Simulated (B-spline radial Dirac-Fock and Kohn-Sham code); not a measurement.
## X-ray scattering factor of Bh⁵⁺

System: bohrium as Bh⁵⁺, [Rn] 5f14 6d2 (predicted ground configuration).

Level of theory: Dirac-Fock orbitals of the configuration average with a finite nucleus; a radial B-spline solver. f₀ is the Fourier transform of the spherical electron density, S the Waller-Hartree incoherent function, and s = sin θ/λ. The electron scattering factor follows from the Mott-Bethe formula f_e = 0.023934 Å⁻¹·(Z − f₀)/s².

| s (Å⁻¹) | f₀ | S | f_e (Å) |
| --- | --- | --- | --- |
| 0 | 102.000 | 0.000 | – |
| 0.05 | 101.231 | 0.773 | 55.234 |
| 0.1 | 99.027 | 2.845 | 19.082 |
| 0.15 | 95.669 | 5.650 | 12.054 |
| 0.2 | 91.524 | 8.658 | 9.260 |
| 0.25 | 86.961 | 11.576 | 7.674 |
| 0.3 | 82.283 | 14.323 | 6.573 |
| 0.35 | 77.707 | 16.925 | 5.723 |
| 0.4 | 73.367 | 19.419 | 5.031 |
| 0.45 | 69.332 | 21.819 | 4.452 |
| 0.5 | 65.624 | 24.123 | 3.961 |
| 0.6 | 59.158 | 28.423 | 3.181 |
| 0.7 | 53.799 | 32.361 | 2.599 |
| 0.8 | 49.325 | 36.020 | 2.157 |
| 0.9 | 45.549 | 39.429 | 1.816 |
| 1 | 42.321 | 42.598 | 1.548 |
| 1.1 | 39.521 | 45.551 | 1.335 |
| 1.2 | 37.053 | 48.324 | 1.163 |
| 1.4 | 32.814 | 53.362 | 0.906 |
| 1.6 | 29.174 | 57.644 | 0.728 |
| 1.8 | 25.943 | 61.153 | 0.599 |
| 2 | 23.085 | 64.058 | 0.502 |
| 2.5 | 17.698 | 69.920 | 0.342 |
| 3 | 14.578 | 74.845 | 0.246 |
| 3.5 | 12.733 | 79.034 | 0.184 |
| 4 | 11.311 | 82.414 | 0.143 |
| 5 | 8.722 | 87.155 | 0.094 |
| 6 | 6.741 | 90.320 | 0.067 |

f₀ starts at the number of electrons, 102, and has fallen to half at s ≈ 0.76 Å⁻¹. The sum of ⟨r²⟩ over the electrons is 42.26 bohr². For an ion f_e diverges as s goes to zero, because of the net charge.

Values without a named source are computed, but for edge energies of neutral atoms, which are taken from tables.
